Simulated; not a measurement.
The numbers below are computed, except where a source is named.
Question: Level of theory: scalar-relativistic Kohn-Sham, exchange-only LDA, spin-polarised, spherical densities, finite nucleus; open shells are filled with parallel spins first (spin-orbit coupling, left out, can overturn this in heavy ions); Fermi nuclear charge, rms radius of each element as measured or else 0.836 A^(1/3) + 0.57 fm (a radial shooting solver on a logarithmic mesh with Libxc functionals). Response by self-consistent Sternheimer equations with the Hartree and adiabatic exchange-only LDA kernel, the relativistic mass of each level held fixed and spin-orbit coupling left out. For heavy and open-shell atoms this level of theory can miss by tens of per cent. Rank Ag2+, Md3+, Pd, Rn, F, N3+, Ir+, Sc (NIST ground configurations) by static dipole polarisability, largest first.

Answer: Sc 127.0, Rn 38.18, Pd 35.02, Ir+ 24.84, Md3+ 6.690, Ag2+ 6.521, F 4.563, N3+ 2.094 bohr^3.

Cost: 8 timed runs behind this took 0.12 to 3.6 s of wall time each (median 1.3 s), on one thread (processor not recorded).
